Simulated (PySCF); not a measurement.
Someone meant to run PySCF with CASSCF(4,6)/6-31G on H8NSi3, charge +1, singlet, at a GFN2-xTB geometry (a state made from the parent by changing its charge).

Here is a job for PySCF.
```python
from pyscf import gto, scf, mcscf
import numpy

mol = gto.Mole()
mol.atom = '''
    Si   -1.54868249    0.90151157   -0.06407349
    N    -0.10997640    0.06401893   -0.00455004
    Si   -0.01579456   -1.76042385    0.17783953
    Si    1.53206415    0.87778032   -0.11510706
    H    -1.51937114    2.34503068   -0.19784098
    H    -2.79615850    0.16710459    0.01929500
    H     0.74241324   -2.20379527   -0.98469839
    H    -1.41345001   -2.18804157    0.17403900
    H     0.65982180   -1.95986028    1.45361766
    H     2.21832194    0.48030641    1.10719260
    H     1.21568735    2.30316221   -0.18222102
    H     2.11635083    0.34380807   -1.33875934
'''
mol.basis = '6-31g'
mol.charge = 1
mol.verbose = 4
mol.build()

mf = scf.RHF(mol)
mf.kernel()
mc = mcscf.CASSCF(mf, 6, 5)
mc.fix_spin_(ss=0.0)
mc.kernel()
occ = numpy.linalg.eigvalsh(mc.fcisolver.make_rdm1(mc.ci, mc.ncas, mc.nelecas))[::-1]
ss = mc.fcisolver.spin_square(mc.ci, mc.ncas, mc.nelecas)[0]
print('natural occupations', occ.round(4), ' <S^2>', round(ss, 4))
```

Output, abridged:

```
initial guess = minao
damping factor = 0
level_shift factor = 0
DIIS = <class 'pyscf.scf.diis.CDIIS'>
diis_start_cycle = 1
diis_space = 8
diis_damp = 0
SCF conv_tol = 1e-09
SCF conv_tol_grad = None
SCF max_cycles = 50
direct_scf = True
direct_scf_tol = 1e-13
Set gradient conv threshold to 3.16228e-05
Initial guess from minao.
init E= -925.695295747233
  HOMO = -0.307752798527966  LUMO = -0.0280394042506846  gap/eV = 7.61139
cycle= 1 E= -925.409511568873  delta_E= 0.286  |g|= 0.34  |ddm|= 2.91
  HOMO = -0.612855813694686  LUMO = -0.201441865647794  gap/eV = 11.19514
cycle= 2 E= -925.467297621088  delta_E= -0.0578  |g|= 0.0791  |ddm|= 0.834
  HOMO = -0.598977270839276  LUMO = -0.161361048142867  gap/eV = 11.90814
cycle= 3 E= -925.46973061606  delta_E= -0.00243  |g|= 0.0455  |ddm|= 0.156
  HOMO = -0.588799208830095  LUMO = -0.156307331679775  gap/eV = 11.76870
cycle= 4 E= -925.470268348866  delta_E= -0.000538  |g|= 0.0115  |ddm|= 0.0539
  HOMO = -0.5916910905017  LUMO = -0.158530242006706  gap/eV = 11.78691
cycle= 5 E= -925.470316505117  delta_E= -4.82e-05  |g|= 0.00187  |ddm|= 0.0197
  HOMO = -0.591557268663045  LUMO = -0.158397908576436  gap/eV = 11.78687
cycle= 6 E= -925.470319885874  delta_E= -3.38e-06  |g|= 0.000636  |ddm|= 0.00508
  HOMO = -0.591449458801854  LUMO = -0.158278625149639  gap/eV = 11.78718
cycle= 7 E= -925.470320342301  delta_E= -4.56e-07  |g|= 0.000171  |ddm|= 0.00198
  HOMO = -0.591451785227565  LUMO = -0.158259103497822  gap/eV = 11.78777
cycle= 8 E= -925.470320373706  delta_E= -3.14e-08  |g|= 3.72e-05  |ddm|= 0.000589
  HOMO = -0.591449759151727  LUMO = -0.158263899908486  gap/eV = 11.78759
cycle= 9 E= -925.470320375426  delta_E= -1.72e-09  |g|= 8.26e-06  |ddm|= 0.000141
  HOMO = -0.591450348738926  LUMO = -0.158263354467103  gap/eV = 11.78762
cycle= 10 E= -925.470320375484  delta_E= -5.84e-11  |g|= 1.61e-06  |ddm|= 2.86e-05
  HOMO = -0.591450055588024  LUMO = -0.158263246210365  gap/eV = 11.78761
Extra cycle  E= -925.470320375485  delta_E= -9.09e-13  |g|= 6.55e-07  |ddm|= 2.97e-06
converged SCF energy = -925.470320375485
Traceback (most recent call last):
  File "input.py", line 28, in <module>
  File "site-packages/pyscf/mcscf/mc1step.py", line 870, in kernel
  File "site-packages/pyscf/mcscf/casci.py", line 875, in check_sanity
  File "site-packages/pyscf/mcscf/casci.py", line 825, in ncore
AssertionError
```

**Question.** Why isn't this the intended calculation, and what should change?

**Answer.** The active electrons leave an odd number for the core. The run stops with an error: `AssertionError`. Mend: 4 active electrons.
```diff
 mf.kernel()
-mc = mcscf.CASSCF(mf, 6, 5)
+mc = mcscf.CASSCF(mf, 6, 4)
 mc.fix_spin_(ss=0.0)
```
The mended run converges to -925.52504 Eh.
